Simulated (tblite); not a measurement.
Species: C7H8F2.
Structure used (GFN2-xTB), in Å, numbered top down from 1:
```xyz
17
C7H8F2 angstrom
C      2.482   -0.038    1.303
C      1.909   -0.390    0.168
C      0.990    0.505   -0.617
F      1.227    0.348   -1.972
C     -0.427    0.149   -0.318
C     -1.383   -0.573   -0.904
C     -2.384   -0.374    0.203
C     -1.300    0.520    0.857
F     -0.868    0.102    2.091
H      3.102   -0.720    1.857
H      2.343    0.941    1.731
H      2.040   -1.373   -0.260
H      1.175    1.564   -0.388
H     -1.450   -1.095   -1.839
H     -3.312    0.131   -0.063
H     -2.603   -1.267    0.784
H     -1.549    1.581    0.954
```

Method: GFN2-xTB as coded in tblite; computed harmonic values from a numerical Hessian at the method's own geometry, unscaled. The method is semi-empirical: single wavenumbers can be off by several per cent or more. One conformer, not necessarily the lowest.

Harmonic wavenumbers (cm⁻¹): 26.0, 52.2, 114.4, 170.7, 206.0, 257.9, 292.3, 376.5, 420.9, 505.4, 585.0, 654.7, 732.0, 807.5, 864.5, 902.5, 914.6, 963.2, 978.0, 1009.4, 1013.6, 1023.4, 1068.9, 1088.8, 1116.3, 1141.8, 1182.7, 1195.9, 1223.1, 1237.8, 1270.0, 1281.9, 1301.2, 1406.1, 1441.5, 1699.2, 1713.9, 2890.9, 2932.5, 3000.2, 3014.3, 3084.6, 3106.7, 3137.6, 3150.7.

A = 2225, B = 1370, C = 931.5 MHz; mass 130.059 u (most abundant isotopes); point group C1, symmetry number 1.

**Question.** What is the zero-point energy?

**Answer.** ½Σν̃ = 28279 cm⁻¹ = 338.29 kJ/mol.

**Question.** What is S at 350 K and 1 bar for an ideal gas of classical rigid rotors and harmonic oscillators?

**Answer.** Translation 172.90, rotation 123.82, vibration 132.61: S = 429.3 J/(mol K).

**Question.** And Cp and H(350 K) − H(0)?

**Answer.** Cp = 165.89 J/(mol K), of which vibrations give 132.63 (their classical limit is 45 R = 374.2); H(350 K) − H(0) = 34.72 kJ/mol without the zero-point energy, 23.08 from vibrations.

**Question.** Which modes carry the vibrational entropy at 350 K?

**Answer.** 26.0 cm⁻¹: 26.91; 52.2 cm⁻¹: 21.13; 114.4 cm⁻¹: 14.66; 170.7 cm⁻¹: 11.43; 206.0 cm⁻¹: 9.94; 257.9 cm⁻¹: 8.21 J/(mol K); the other 39 give 40.33 together.

**Question.** What must be added to the electronic energy to get the Gibbs energy at 350 K and 1 bar?

**Answer.** ZPE + [H(350 K) − H(0)] − T·S = 338.29 + 34.72 − 150.27 = 222.74 kJ/mol.

**Question.** Blend soft modes into free rotors: weight 1/[1 + (100 cm⁻¹/ν̃)⁴] for the oscillator and the rest for a rotor with moment μB/(μ + B), μ = h/(8π²ν), B = 10⁻⁴⁴ kg m². What vibrational entropy results?

**Answer.** 117.49 J/(mol K) in place of 132.61, which changes −T·S at 350 K by +5.29 kJ/mol.

Hindered rotation and anharmonicity are outside this model. Other conformers, if any are populated, would add a mixing term that is left out. The structure is chiral; the term R ln 2 for an equal mix with its mirror image is left out.

The run took 0.89 s of wall time on Arm Neoverse N1, one thread, no GPU, shared host. The figure is for the frequency step alone.
